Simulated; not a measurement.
The astatine ion At20+, 65 electrons, occupied as [Kr] 4d10 4f14 5s2 5p3.

Calculated with a radial shooting solver on a logarithmic mesh with Libxc functionals: Dirac Kohn-Sham, exchange-only PBE, spin-unpolarised, spherical densities, finite nucleus; open shells fill j = l - 1/2 first; Fermi nuclear charge, rms radius 5.5391 fm.

Energy parts (eV):
total: -619557.50
kinetic: 731268.25
electron-nucleus: -1545815.62
Hartree: 205710.81
exchange: -10720.93

Orbitals (lengths in bohr, moments of r in powers of bohr; r(90%) holds 90 % of the orbital's charge):
| orbital | occ. | eigenvalue (eV) | <r^2> | r(90%) | <r^4> |
|---|---|---|---|---|---|
| 1s1/2 | 2 | -96143.47 | 0.0003254 | 0.0281 | 2.957e-07 |
| 2s1/2 | 2 | -17796.10 | 0.004854 | 0.100 | 0.00004166 |
| 2p1/2 | 2 | -17142.30 | 0.003393 | 0.0872 | 0.00002432 |
| 2p3/2 | 4 | -14541.47 | 0.004568 | 0.0995 | 0.00004096 |
| 3s1/2 | 2 | -4683.414 | 0.03137 | 0.243 | 0.001492 |
| 3p1/2 | 2 | -4385.345 | 0.02839 | 0.235 | 0.001282 |
| 3p3/2 | 4 | -3798.107 | 0.03463 | 0.258 | 0.001878 |
| 3d3/2 | 4 | -3310.115 | 0.02625 | 0.233 | 0.001215 |
| 3d5/2 | 6 | -3186.415 | 0.02793 | 0.239 | 0.001359 |
| 4s1/2 | 2 | -1440.992 | 0.1478 | 0.518 | 0.03135 |
| 4p1/2 | 2 | -1309.514 | 0.1488 | 0.524 | 0.03251 |
| 4p3/2 | 4 | -1161.357 | 0.1777 | 0.572 | 0.04612 |
| 4d3/2 | 4 | -947.2382 | 0.1805 | 0.587 | 0.05032 |
| 4d5/2 | 6 | -919.3229 | 0.1899 | 0.602 | 0.05553 |
| 4f5/2 | 6 | -639.5671 | 0.1904 | 0.628 | 0.06468 |
| 4f7/2 | 8 | -632.7309 | 0.1951 | 0.635 | 0.06771 |
| 5s1/2 | 2 | -596.7518 | 0.6026 | 1.03 | 0.4968 |
| 5p1/2 | 2 | -545.2502 | 0.6461 | 1.07 | 0.5763 |
| 5p3/2 | 1 | -506.1385 | 0.7441 | 1.15 | 0.7598 |

The highest occupied level is 5p3/2 at -506.14 eV. The electron density at the nucleus is 3.505e+06 e/bohr^3.

The run behind this took 0.14 s (wall time) on one thread (processor not recorded).
